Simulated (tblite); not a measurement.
C₇H₁₁ClSSi.
Cartesian coordinates in Å at the GFN2-xTB level; atoms count from 1:
```
atom  x, y, z in Å
C1    -1.6156   -0.8354   -0.9596
C2    -1.5342   -0.2585    0.4403
Si3   -1.7157    1.6553    0.4630
Cl4   -2.9889   -0.8381    1.3539
C5    -0.3194   -0.8004    1.2012
C6     0.9683   -0.3266    0.6228
C7     1.7247   -0.9073   -0.3474
C8     2.8856   -0.1672   -0.6694
C9     2.9983    0.9666    0.0646
S10    1.6915    1.1523    1.1693
H11   -0.7636   -0.4907   -1.5427
H12   -2.5265   -0.5080   -1.4552
H13   -1.6068   -1.9250   -0.9382
H14   -1.4784    2.1058    1.8297
H15   -3.0791    1.9446    0.0297
H16   -0.7615    2.2371   -0.4806
H17   -0.3413   -1.8950    1.1746
H18   -0.3878   -0.4855    2.2450
H19    1.4690   -1.8421   -0.8146
H20    3.6012   -0.4731   -1.4117
H21    3.7714    1.7081    0.0354
```

Computed with GFN2-xTB (tblite): harmonic, unscaled wavenumbers at the GFN2-xTB geometry, gas phase. This tight-binding method is rough: wavenumbers can miss measured ones by several per cent, in bad cases by 10 to 20. Modes of hydrogen on silicon can be 10 to 20 % off. One conformer, not necessarily the lowest.

Harmonic wavenumbers (cm⁻¹): 29.9, 66.2, 86.9, 143.7, 177.7, 199.4, 231.1, 251.8, 255.6, 283.5, 342.0, 364.3, 453.8, 525.1, 536.3, 559.8, 566.5, 617.0, 688.1, 728.7, 742.1, 753.6, 762.0, 778.5, 799.4, 821.2, 847.3, 851.3, 911.9, 961.6, 1051.8, 1065.6, 1076.0, 1093.8, 1160.5, 1171.2, 1196.4, 1245.6, 1302.2, 1345.9, 1408.3, 1469.1, 1477.2, 1488.0, 1496.5, 1574.0, 2274.7, 2307.6, 2315.2, 2940.5, 2975.9, 3004.2, 3021.9, 3036.5, 3121.3, 3130.9, 3165.3.

A = 1682, B = 519.8, C = 470.0 MHz; mass 190.004 u (most abundant isotopes); point group C1, symmetry number 1.

Task: What is the zero-point energy?

Result: Half the sum of the wavenumbers: 33626 cm⁻¹ = 96.14 kcal/mol.

Task: What is S at 298.15 K and 1 bar for an ideal gas of classical rigid rotors and harmonic oscillators?

Result: Translation 41.66, rotation 31.04, vibration 36.71: S = 109.4 cal/(mol K).

Task: And Cp and H(298.15 K) − H(0)?

Result: Cp = 47.22 cal/(mol K), of which vibrations give 39.27 (their classical limit is 57 R = 113.3); H(298.15 K) − H(0) = 8.18 kcal/mol without the zero-point energy, 5.81 from vibrations.

Task: Which modes carry the vibrational entropy at 298.15 K?

Result: 29.9 cm⁻¹: 5.84; 66.2 cm⁻¹: 4.26; 86.9 cm⁻¹: 3.73; 143.7 cm⁻¹: 2.75; 177.7 cm⁻¹: 2.35; 199.4 cm⁻¹: 2.14 cal/(mol K); the other 51 give 15.64 together.

Task: What must be added to the electronic energy to get the Gibbs energy at 298.15 K and 1 bar?

Result: ZPE + [H(298.15 K) − H(0)] − T·S = 96.14 + 8.18 − 32.62 = 71.70 kcal/mol.

Task: How do the functions run with temperature in this model?

Result: 
| T (K) | S (cal/(mol K)) | Cp (cal/(mol K)) | H − H(0) (kcal/mol) | G − H(0) (kcal/mol) | ln q(vib) |
| --- | --- | --- | --- | --- | --- |
| 100 | 74.6 | 21.0 | 1.40 | -6.06 | 2.27 |
| 200 | 93.3 | 34.3 | 4.17 | -14.48 | 5.46 |
| 300 | 109.7 | 47.5 | 8.27 | -24.64 | 8.73 |
| 500 | 139.2 | 68.3 | 19.99 | -49.60 | 15.27 |
| 800 | 175.8 | 86.9 | 43.55 | -97.06 | 24.52 |
| 1000 | 196.1 | 94.8 | 61.77 | -134.29 | 30.15 |

q(vib) and H(0) count from the zero-point level.

Hindered rotation and anharmonicity are outside this model. Other conformers, if any are populated, would add a mixing term that is left out. The structure is chiral; the term R ln 2 for an equal mix with its mirror image is left out.

Time and hardware: the GFN2-xTB harmonic vibrations run behind this (21 atoms in its input) needed 2.4 s (wall time) on one thread of Arm Neoverse N1. The host was shared, so the time is rough.
